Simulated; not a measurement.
Values are calculated unless marked as measured or tabulated.
Q: Species: Rf II. Configuration: [Rn] 5f14 6d2 7s1 (not the ground configuration). Level of theory: scalar-relativistic Kohn-Sham, r2SCAN, spin-polarised, spherical densities, finite nucleus; open shells are filled with parallel spins first (spin-orbit coupling, left out, can overturn this in heavy ions); meta-GGA in the generalised Kohn-Sham scheme; Fermi nuclear charge, rms radius 5.95 fm (estimated from 0.836 A^(1/3) + 0.57 fm) (a radial shooting solver on a logarithmic mesh with Libxc functionals). Some entries of the table are withheld. Estimate them.

| orbital | occ. | eigenvalue (hartree) | <r> (bohr) |
|---|---|---|---|
| 1s up | 1 | -5799.615 | 0.01124 |
| 1s down | 1 | -5799.615 | 0.01124 |
| 2s up | 1 | -1141.399 | 0.04711 |
| 2s down | 1 | -1141.398 | 0.04711 |
| 2p up | 3 | -899.2954 | 0.04576 |
| 2p down | 3 | -899.2938 | 0.04576 |
| 3s down | 1 | -299.9450 | 0.1221 |
| 3s up | 1 | -299.9448 | 0.1221 |
| 3p down | 3 | -234.3556 | 0.1294 |
| 3p up | 3 | -234.3555 | 0.1294 |
| 3d up | 5 | -187.9264 | 0.1187 |
| 3d down | 5 | -187.9257 | 0.1187 |
| 4s up | 1 | -82.26654 | 0.2614 |
| 4s down | 1 | -82.26531 | 0.2614 |
| 4p up | 3 | -60.91425 | 0.2872 |
| 4p down | 3 | -60.91319 | 0.2872 |
| 4d up | 5 | -43.13069 | 0.2967 |
| 4d down | 5 | -43.12933 | 0.2967 |
| 4f up | 7 | -25.64647 | 0.2851 |
| 4f down | 7 | -25.64533 | 0.2851 |
| 5s up | 1 | -19.71097 | 0.5271 |
| 5s down | 1 | -19.70812 | 0.5272 |
| 5p up | 3 | -12.82857 | 0.6008 |
| 5p down | 3 | -12.82668 | 0.6008 |
| 5d up | 5 | -6.60379 | 0.6886 |
| 5d down | 5 | -6.60223 | 0.6885 |
| 6s up | 1 | -3.15008 | 1.148 |
| 6s down | 1 | -3.13778 | 1.143 |
| 6p up | 3 | (1) | 1.469 |
| 6p down | 3 | (2) | 1.444 |
| 5f up | 7 | -0.91331 | (3) |
| 5f down | 7 | -0.90375 | (4) |
| 7s up | 1 | -0.47470 | 3.030 |
| 7s down | 0 | -0.34898 | 3.144 |
| 6d up | 2 | (5) | 2.489 |
| 6d down | 0 | (6) | 2.477 |

A: 
(1) 6p up eigenvalue (hartree): -1.53505
(2) 6p down eigenvalue (hartree): -1.49696
(3) 5f up <r> (bohr): 0.9439
(4) 5f down <r> (bohr): 0.9343
(5) 6d up eigenvalue (hartree): -0.34215
(6) 6d down eigenvalue (hartree): -0.24730

Time and hardware: the run behind this took 0.36 s on one thread (processor not recorded).
